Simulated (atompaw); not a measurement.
N (Z = 7): PAW (atompaw) pseudisation with LDA (PW92), scalar-relativistic reference atom.

Input for atompaw 4.2.0.5:

```
N 7
LDA-PW scalarrelativistic loggrid 1500 logderivrange -3 5 201
2 2 0 0 0 0
2 1 3
0 0 0
c
v
v
1
1.20 0.95 0.95 1.15
y
-0.5
n
y
0.45
n
bloechl sinc
bessel
PWSCFOUT
UPFDX 0.0125d0 UPFXMIN -7.d0 UPFZMESH 7.d0
END
```

Command:

```bash
atompaw < N.input > N.log
```

The program printed (summary file):

```
[... start of the log left out ...]
 Completed calculations for N (SC)

 Exchange-correlation type: LDA, Perdew-Wang correlation

 Radial integration grid is logarithmic
 r0 =   1.0695298E-03 h =   7.4867086E-03   n =      1500 rmax =   8.0000000E+01

 Scalar relativistic calculation

 SCatom converged in   1 iterations
   nz     =   7.00
   delta  =       2.294579194732E-17

 Valence Electron Orbital energies:
  n  l      occupancy      energy
   2  0      2.0000000E+00 -1.3539269E+00
   2  1      3.0000000E+00 -5.3207616E-01

 Total energy
   Total                    :     -108.10914075250456
   Valence                  :      -26.76982547886114

 PAW parameters:
       lmax =            1
         rc =    1.2075552831176508
        irc =          940
   rc_shape =   0.95007288045186422
    rc_vloc =   0.95007288045186422
    rc_core =    1.1544648962682562

iter nodes cp cpmin cpmax 999 1 1.9142422E+01 1.9014371E+01 1.0000000E+02
iter nodes del 999 1 -0.88804727433263853
bsolv iter cp 1000 19.455900365764400
iter nodes cp cpmin cpmax 1000 1 1.9455900E+01 1.9014371E+01 1.0000000E+02
iter nodes del 1000 1 -0.62224026505658814
terminating projector 1000
```

The run stopped because the iteration for the Blöchl projector did not settle.

The run took about 0.9 s on one core of a shared server CPU.
